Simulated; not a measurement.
Values are calculated unless marked as measured or tabulated.
Rb2+, configuration [Ar] 3d10 4s1.75 4p5 4f0.25 (fractional occupations, a model configuration).

Code: a radial shooting solver on a logarithmic mesh with Libxc functionals. Model: Dirac Kohn-Sham, PBEsol, spin-unpolarised, spherical densities, finite nucleus; open shells are shared between the two j in proportion to 2j + 1; Fermi nuclear charge, rms radius 4.2036 fm.

Energy parts (Ry):
part                        energy
total                  -5955.95374
kinetic                 6125.06428
electron-nucleus      -14328.30868
Hartree                 2443.77242
exchange-correlation    -196.48176

Orbitals (lengths in bohr, moments of r in powers of bohr):
orbital      occ.  eigenvalue (Ry)       <r^4>
1s1/2           2        -1105.452  0.00001236
2s1/2           2        -149.1285    0.002403
2p1/2           2        -135.4502    0.001634
2p3/2           4        -130.9872    0.001784
3s1/2           2        -23.54732      0.1415
3p1/2           2        -18.64719      0.1569
3p3/2           4        -17.97562      0.1698
3d3/2           4         -9.39240      0.2316
3d5/2           6         -9.27819      0.2380
4s1/2        1.75         -3.87611       7.846
4p1/2     1.66667         -2.69118       13.60
4p3/2     3.33333         -2.61660       14.62
4f5/2    0.107143         -0.37023        3792
4f7/2    0.142857         -0.37023        3793

The highest occupied level is 4f7/2 at -5.037 eV. The electron density at the nucleus is 5.484e+04 e/bohr^3. Summed over all electrons, <r^2> = 37.62 bohr^2, which gives a Langevin (diamagnetic) susceptibility term of -29.8 x 10^-6 cm^3/mol.

Timing: the run behind this took 0.12 s of wall time on one thread (processor not recorded).
